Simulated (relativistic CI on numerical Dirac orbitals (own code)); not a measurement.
Lv69+: computed level list

Calculated at this level of theory: Dirac-Coulomb-Breit CI, orbitals from a KLI potential per configuration, a model potential for QED, unscaled Slater integrals (own radial code, finite nucleus).

Configuration list (outside the closed core [Ar] 3d10): 4s²4p⁶4d¹⁰4f, 4s²4p⁶4d⁹4f², 4s²4p⁵4d¹⁰4f², 4s²4p⁶4d¹⁰5s, 4s²4p⁴4d¹⁰4f³, 4s²4p⁶4d¹⁰5p, 4s²4p⁶4d⁹4f5s, 4s4p⁶4d¹⁰4f², 4s²4p⁶4d⁸4f²5s, 4s²4p⁶4d¹⁰5d, 4s²4p⁶4d⁹5s², 4s²4p⁶4d⁹4f5p, 4s²4p⁶4d¹⁰5f, 4s²4p⁶4d⁹5s5p, 4s²4p⁶4d⁸4f5s², 4s²4p⁶4d¹⁰5g. Levels of other configurations are missing.

The lowest level is 4s²4p⁶4d¹⁰4f ²F°5/2, with 100 % of that term; Hund's rules for 4s²4p⁶4d¹⁰4f give ²F° with J = 5/2, in agreement.

| No. | Configuration | Term | J | E (eV) | % | Next component (%) | Landé g | jj configuration (%) |
| --- | --- | --- | --- | --- | --- | --- | --- | --- |
| 1 | 4s²4p⁶4d¹⁰4f | ²F° | 5/2 | 0.000 | 100 |  | 0.844 | 4f5/2 (100) |
| 2 | 4s²4p⁶4d¹⁰4f | ²F° | 7/2 | 56.390 | 100 |  | 1.131 | 4f7/2 (100) |
| 3 | 4s²4p⁶4d⁹4f² | ⁴G | 5/2 | 405.114 | 33 | 32 ⁴F | 0.883 | 4d5/2^5 4f5/2^2 (99) |
| 4 | 4s²4p⁶4d⁹4f² | ⁴F | 3/2 | 406.103 | 82 | 14 ²D | 0.474 | 4d5/2^5 4f5/2^2 (97) |
| 5 | 4s²4p⁶4d⁹4f² | ⁴G | 7/2 | 410.207 | 33 | 24 ²F | 0.963 | 4d5/2^5 4f5/2^2 (98) |
| 6 | 4s²4p⁶4d⁹4f² | ²K | 13/2 | 411.759 | 44 | 30 ⁴K | 0.971 | 4d5/2^5 4f5/2^2 (100) |
| 7 | 4s²4p⁶4d⁹4f² | ⁴H | 9/2 | 414.947 | 30 | 24 ²G | 0.965 | 4d5/2^5 4f5/2^2 (100) |
| 8 | 4s²4p⁶4d⁹4f² | ⁴I | 11/2 | 417.221 | 30 | 30 ²I | 0.962 | 4d5/2^5 4f5/2^2 (100) |
| 9 | 4s²4p⁶4d⁹4f² | ²D | 5/2 | 417.548 | 26 | 23 ⁴F | 1.006 | 4d5/2^5 4f5/2^2 (98) |
| 10 | 4s²4p⁶4d⁹4f² | ⁴G | 7/2 | 422.608 | 28 | 26 ²F | 1.001 | 4d5/2^5 4f5/2^2 (99) |
| 11 | 4s²4p⁶4d⁹4f² | ⁴D | 3/2 | 422.951 | 31 | 21 ²P | 1.107 | 4d5/2^5 4f5/2^2 (98) |
| 12 | 4s²4p⁶4d⁹4f² | ⁴P | 1/2 | 426.574 | 51 | 19 ⁴D | 1.760 | 4d5/2^5 4f5/2^2 (97) |
| 13 | 4s²4p⁶4d⁹4f² | ²H | 9/2 | 426.993 | 30 | 28 ²G | 0.999 | 4d5/2^5 4f5/2^2 (99) |
| 14 | 4s²4p⁶4d⁹4f² | ²D | 5/2 | 443.744 | 34 | 18 ⁴D | 1.185 | 4d5/2^5 4f5/2^2 (97) |
| 15 | 4s²4p⁶4d⁹4f² | ⁴F | 7/2 | 459.459 | 40 | 24 ⁴D | 1.164 | 4d5/2^5 4f5/2 4f7/2 (99) |
| 16 | 4s²4p⁶4d⁹4f² | ⁴K | 15/2 | 463.447 | 69 | 26 ²K | 1.077 | 4d5/2^5 4f5/2 4f7/2 (100) |
| 17 | 4s²4p⁶4d⁹4f² | ⁴G | 9/2 | 464.387 | 41 | 38 ⁴F | 1.185 | 4d5/2^5 4f5/2 4f7/2 (98) |
| 18 | 4s²4p⁶4d⁹4f² | ⁴F | 5/2 | 465.112 | 48 | 36 ²F | 0.961 | 4d5/2^5 4f5/2 4f7/2 (98) |
| 19 | 4s²4p⁶4d⁹4f² | ⁴H | 11/2 | 467.048 | 51 | 28 ⁴G | 1.139 | 4d5/2^5 4f5/2 4f7/2 (99) |
| 20 | 4s²4p⁶4d⁹4f² | ²G | 7/2 | 468.224 | 39 | 31 ⁴D | 1.086 | 4d5/2^5 4f5/2 4f7/2 (99) |
| 21 | 4s²4p⁶4d⁹4f² | ⁴H | 13/2 | 468.699 | 35 | 35 ²I | 1.112 | 4d5/2^5 4f5/2 4f7/2 (100) |
| 22 | 4s²4p⁶4d⁹4f² | ²H | 9/2 | 471.379 | 46 | 31 ²G | 0.996 | 4d5/2^5 4f5/2 4f7/2 (99) |
| 23 | 4s²4p⁶4d⁹4f² | ²L | 17/2 | 471.800 | 77 | 23 ⁴K | 1.073 | 4d5/2^5 4f5/2 4f7/2 (99) |
| 24 | 4s²4p⁶4d⁹4f² | ⁴D | 5/2 | 472.337 | 32 | 31 ²F | 1.144 | 4d5/2^5 4f5/2 4f7/2 (99) |
| 25 | 4s²4p⁶4d⁹4f² | ⁴I | 13/2 | 472.436 | 41 | 27 ²K | 1.052 | 4d5/2^5 4f5/2 4f7/2 (100) |
| 26 | 4s²4p⁶4d⁹4f² | ²H | 11/2 | 473.383 | 36 | 27 ²I | 1.052 | 4d5/2^5 4f5/2 4f7/2 (100) |
| 27 | 4s²4p⁶4d⁹4f² | ²D | 3/2 | 473.652 | 53 | 19 ²P | 0.923 | 4d5/2^5 4f5/2 4f7/2 (99) |
| 28 | 4s²4p⁶4d⁹4f² | ⁴G | 9/2 | 473.771 | 53 | 21 ²H | 1.101 | 4d5/2^5 4f5/2 4f7/2 (99) |
| 29 | 4s²4p⁶4d⁹4f² | ⁴F | 7/2 | 473.887 | 26 | 25 ²G | 1.094 | 4d5/2^5 4f5/2 4f7/2 (99) |
| 30 | 4s²4p⁶4d⁹4f² | ²P | 1/2 | 475.845 | 45 | 44 ⁴D | 0.568 | 4d5/2^5 4f5/2 4f7/2 (99) |
| 31 | 4s²4p⁶4d⁹4f² | ⁴P | 3/2 | 479.920 | 45 | 32 ²D | 1.238 | 4d5/2^5 4f5/2 4f7/2 (99) |
| 32 | 4s²4p⁶4d⁹4f² | ⁴H | 11/2 | 480.081 | 58 | 20 ²H | 1.096 | 4d5/2^5 4f5/2 4f7/2 (100) |
| 33 | 4s²4p⁶4d⁹4f² | ⁴D | 7/2 | 482.737 | 34 | 31 ²G | 1.111 | 4d5/2^5 4f5/2 4f7/2 (100) |
| 34 | 4s²4p⁶4d⁹4f² | ²H | 9/2 | 483.285 | 46 | 34 ²G | 1.027 | 4d5/2^5 4f5/2 4f7/2 (99) |
| 35 | 4s²4p⁶4d⁹4f² | ²D | 5/2 | 487.018 | 35 | 19 ⁴F | 1.162 | 4d5/2^5 4f5/2 4f7/2 (97) |
| 36 | 4s²4p⁶4d⁹4f² | ²K | 15/2 | 487.907 | 65 | 21 ⁴I | 1.066 | 4d5/2^5 4f5/2 4f7/2 (97) |
| 37 | 4s²4p⁶4d⁹4f² | ⁴F | 9/2 | 488.372 | 41 | 28 ²G | 1.130 | 4d5/2^5 4f5/2 4f7/2 (99) |
| 38 | 4s²4p⁶4d⁹4f² | ²I | 13/2 | 490.102 | 58 | 22 ²K | 1.062 | 4d5/2^5 4f5/2 4f7/2 (97) |
| 39 | 4s²4p⁶4d⁹4f² | ²H | 11/2 | 490.936 | 51 | 38 ²I | 1.027 | 4d5/2^5 4f5/2 4f7/2 (98) |
| 40 | 4s²4p⁶4d⁹4f² | ⁴F | 7/2 | 492.299 | 55 | 31 ²F | 1.193 | 4d5/2^5 4f5/2 4f7/2 (99) |
| 41 | 4s²4p⁶4d⁹4f² | ²P | 1/2 | 492.450 | 45 | 35 ⁴P | 1.502 | 4d5/2^5 4f5/2 4f7/2 (96) |
| 42 | 4s²4p⁶4d⁹4f² | ²P | 3/2 | 493.866 | 34 | 24 ⁴P | 1.247 | 4d5/2^5 4f5/2 4f7/2 (99) |
| 43 | 4s²4p⁶4d⁹4f² | ⁴P | 5/2 | 495.157 | 44 | 36 ²F | 1.226 | 4d5/2^5 4f5/2 4f7/2 (99) |
| 44 | 4s²4p⁶4d⁹4f² | ⁴G | 5/2 | 501.192 | 36 | 29 ²F | 0.863 | 4d5/2^5 4f5/2 4f7/2 (86) |
| 45 | 4s²4p⁶4d⁹4f² | ²D | 3/2 | 511.130 | 42 | 27 ⁴F | 0.834 | 4d5/2^5 4f5/2 4f7/2 (84) |

Energies count from the lowest computed level; ° marks odd parity. Filled j subshells are mostly left out of the jj labels.

The mean weight of the leading LS term, summed over parents, in these 45 levels is 46 %, and that of the leading jj configuration (from the same eigenvectors) 98 %, so jj coupling describes them better and the LS labels are nominal.

At this charge energies of transitions that change n are usually good to better than 1 %, and those within a shell (Δn = 0) to a few per cent.

LS names give the leading component of a level, which can be under half, so a name can repeat, a term be missing and a line seem to break the LS rules.

The calculation behind this took 1.6 s of wall time on one thread (processor not recorded).
